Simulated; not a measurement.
Compare A (`C[CH]1C[O][SbH]1`) with its isomer B (`[CH3][Sb]1[CH2]O[CH2]1`).

Gas-phase electronic energies from the program, PBE0-D4/def2-TZVP geometries. CCSD(T)/CBS adds triple-zeta CCSD(T) − MP2 to the extrapolated MP2 energy (def2 sets, frozen cores). DFT in def2-TZVPP. B3LYP here is the variant with VWN-RPA as its local correlation; programs differ in this. Elements past krypton have def2 core potentials. For Sb outer-core shells are correlated without core-valence functions, which leaves a few kJ/mol of doubt a bond. Close contacts that the SMILES don't draw, and that count in the energies: O···Sb 2.69 Å in `[CH3][Sb]1[CH2]O[CH2]1`.

Which is lower in electronic energy at CCSD(T)/CBS, and by how much? (An estimate is asked.)

The calculation gave: A, by 67.4 kJ/mol.

Give E(B) − E(A) in kJ/mol with B3LYP, PBE-D4, B2PLYP, r2SCAN-D4, MP2/def2-TZVPP, CCSD/def2-TZVPP, PBE0-D4. (Estimate.)

Computed: B3LYP 65.3, PBE-D4 64.4, B2PLYP 67.6, r2SCAN-D4 68.5, MP2/def2-TZVPP 66.3, CCSD/def2-TZVPP 67.7, PBE0-D4 66.3. None reverses the order clearly.

Largest T1 diagnostic: 0.014.

In def2-TZVPP, CCSD(T) changes the Hartree–Fock value by −8.4 kJ/mol (the triples alone add −1.4 kJ/mol) and MP2 changes it by −8.4 kJ/mol.

Wall-clock times of runs on species here (12 atoms): PBE-D4/def2-TZVPP single point (2 runs), 2.1 to 3.1 s each; CCSD(T)/def2-TZVPP single point (2 runs), 1.7 to 6.5 min each. They ran on 4 threads of Arm Neoverse V1 or Intel Xeon 6975P-C. The hosts were shared, and the program was a development build.
